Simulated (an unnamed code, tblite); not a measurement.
Series ZnMeX: vertical triplet (eV) at several levels, gas phase, relaxed structures; the unnamed code, xTB through tblite. Core potentials for I in the def2 sets, no spin–orbit coupling. xTB has no spin-polarisation term. A dash marks a value that wasn't run or was left out as unsound. The structures are stationary points that may keep the symmetry of their start. Remarks come from the PBE and PBE0 runs and from stability tests at other levels; not every state was tested. HOMO above LUMO (over both spins in singlets and doublets, within one spin in higher multiplets; at PBE or PBE0), or a gap under 0.15 eV within one spin, warns that the state may not be the lowest or that an electron is smeared out.

```
              species    state             geometry  GFN1-xTB  GFN2-xTB  PBE-D4/def2-TZVP  r2SCAN-D4/def2-TZVP  PBE0-D4/def2-TZVP                                                 remarks
       ZnMeI (CH3IZn)  singlet    PBE0-D4/def2-TZVP      5.24      5.88              5.05                 5.27               5.40  gap within one spin near zero at PBE or PBE0 (triplet)
     ZnMeCl (CH3ClZn)  singlet   B3LYP-D4/def2-TZVP      5.43      5.58              5.70                 5.80               5.92  gap within one spin near zero at PBE or PBE0 (triplet)
     ZnMeBr (CH3BrZn)  singlet    PBE0-D4/def2-TZVP      5.21      6.02              5.51                 5.69               5.82  gap within one spin near zero at PBE or PBE0 (triplet)
        ZnMeH (CH4Zn)  singlet     PBE-D4/def2-TZVP      6.31         –              5.35                 5.37               5.53                                                       –
       ZnMeF (CH3FZn)  singlet     PBE-D4/def2-TZVP      5.04      5.79              5.96                 5.96               6.10  gap within one spin near zero at PBE or PBE0 (triplet)
   ZnMe(CN) (C2H3NZn)  singlet    B3LYP-D4/def2-SVP      4.87      4.73              5.51                 5.60               5.71                                                       –
   ZnMe(NH2) (CH5NZn)  singlet  r2SCAN-D4/def2-TZVP      5.03      5.42              4.78                 4.74               4.83                                                       –
   ZnMe(CCH) (C3H4Zn)  singlet    B3LYP-D4/def2-SVP      5.58      5.93              4.89                 4.67               4.80                                                       –
 ZnMe(SiH3) (CH6SiZn)  singlet      PBE-D4/def2-SVP      3.57      4.42              4.24                 4.22               4.39                                                       –
  ZnMe(OMe) (C2H6OZn)  singlet      PBE-D4/def2-SVP      5.28      5.17              4.99                 5.08               5.24  gap within one spin near zero at PBE or PBE0 (triplet)
 ZnMe(vinyl) (C3H6Zn)  singlet      PBE-D4/def2-SVP      4.11      4.42              4.10                 3.79               3.92                                                       –
  ZnMe(SMe) (C2H6SZn)  singlet      PBE-D4/def2-SVP      4.93      4.59              4.24                 4.26               4.39                                                       –
ZnMe(SeMe) (C2H6SeZn)  singlet      PBE-D4/def2-SVP      4.47      4.13              3.89                 3.94               4.02                                                       –
      ZnMeEt (C3H8Zn)  singlet   r2SCAN-D4/def2-SVP      5.14      5.54              4.97                 4.99               5.21                                                       –
```

Over the 13 species that have every level, the mean is 4.91 at GFN1-xTB, 5.20 at GFN2-xTB, 4.91 at PBE-D4/def2-TZVP, 4.93 at r2SCAN-D4/def2-TZVP, 5.06 at PBE0-D4/def2-TZVP.

Run times (wall time), on various AMD EPYC, Arm Neoverse and Intel Xeon processors: PBE0-D4/def2-TZVP single point in the unnamed code (42 runs, 6 to 12 atoms), 0.8 to 96 s each on 4 threads; r2SCAN-D4/def2-TZVP single point in the unnamed code (42 runs, 6 to 12 atoms), 1.1 to 84 s each on 4 threads; PBE-D4/def2-SVP relaxation in the unnamed code (5 runs, 9 to 10 atoms), 2.6 to 20 s each on 4 threads; r2SCAN-D4/def2-SVP relaxation in the unnamed code (12 atoms), 9.5 s on 4 threads; B3LYP-D4/def2-SVP relaxation in the unnamed code (2 runs, 7 to 8 atoms), 21 to 31 s each on 4 threads. The times give a sense of scale, and aren't a controlled comparison. The hosts were shared, and the unnamed code was a development build.
